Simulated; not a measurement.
`FC[O][SnH3]` + `C=NBF` → `C=[N][SnH3]` + `FBOCF`  (redistribution)

Computed with an electronic-structure code on PBE0-D4/def2-TZVP structures; ΔE is electronic, products minus reactants. CCSD(T)/CBS is the MP2 limit (def2-TZVPP, def2-QZVPP) plus CCSD(T) − MP2 in def2-TZVPP, frozen cores. DFT in def2-TZVPP. def2 core potentials past Kr. For Sn outer-core shells are correlated without core-valence functions, which leaves a few kJ/mol of doubt a bond. One conformer a species, not always the lowest.

`FC[O][SnH3]`:

Z-matrix (Å, degrees):
```
C
O 1 1.354
F 1 1.398 2 110.7
H 1 1.095 2 109.7 3 117.5
H 1 1.100 2 113.4 3 -117.9
Sn 2 1.991 1 118.4 3 47.9
H 6 1.700 2 101.6 1 159.4
H 6 1.699 2 108.3 1 -81.6
H 6 1.705 2 106.3 1 40.5
```

`C=NBF`:

```xyz
7

C    -0.365   -1.027   -0.728
N    -0.011   -0.054   -0.051
B     0.349    1.004    0.742
F     1.062    2.015    0.235
H    -1.317   -1.036   -1.272
H     0.257   -1.925   -0.818
H     0.025    1.022    1.893
```

`C=[N][SnH3]`:

Cartesian coordinates in Å:
```
C 0.573 -0.560 -1.413
N -0.298 -0.850 -0.554
Sn -0.513 0.354 1.099
H 0.693 -1.199 -2.299
H 1.259 0.304 -1.372
H -2.111 0.941 1.085
H 0.629 1.630 0.988
H -0.232 -0.620 2.467
```

`FBOCF`:

Z-matrix (Å, degrees):
```
C
F 1 1.365
O 1 1.386 2 109.2
H 1 1.091 2 108.2 3 117.5
H 1 1.095 2 107.8 3 -121.4
B 3 1.352 1 120.6 2 -93.2
F 6 1.318 3 117.2 1 177.0
H 6 1.196 3 122.5 1 -4.1
```

CCSD(T)/CBS gives -0.20 eV.

Q: Another level gave -0.15 eV. Which?
A. ωB97X-V/def2-TZVPP
B. PBE-QIDH/def2-TZVPP
C. revPBE-D4/def2-TZVPP
D. HF/def2-TZVPP

A: A. ωB97X-V -0.15, revPBE-D4 -0.08, HF/def2-TZVPP -0.26, PBE-QIDH -0.21 eV.

Largest T1 diagnostic among the species: 0.014.

From BLYP to BHLYP (50 % exact exchange), in def2-TZVPP and without D4, ΔE moves by −0.10 eV. Leaving LDA and LC-ωPBE aside and taking each functional with its dispersion term where it has one, the values, not all of them listed here, spread over 0.16 eV, from PBE-QIDH to BLYP-D4.

CCSD(T)/CBS has its own doubt, a few kJ/mol and more with outer-core shells, so smaller differences from it don't rank the levels.

Wall times of runs on species here (7 to 9 atoms): revPBE-D4/def2-TZVPP single point (4 runs), 1.4 to 3.4 s each; PBE-D4/def2-TZVPP single point (4 runs), 1.4 to 4.2 s each; PBE0-D4/def2-TZVPP single point (4 runs), 1.4 to 4.8 s each; wB97X-V/def2-TZVPP single point (4 runs), 3.6 to 12 s each; PBE0-D4/def2-TZVP relaxation (4 runs), 33 to 43 s each; PBE0-D4/def2-TZVP vibrational analysis (4 runs), 64 s to 2.9 min each. They ran on 2 to 4 threads of various Arm Neoverse and Intel Xeon processors (where recorded). Some hosts were shared with other jobs. The program was a development build.
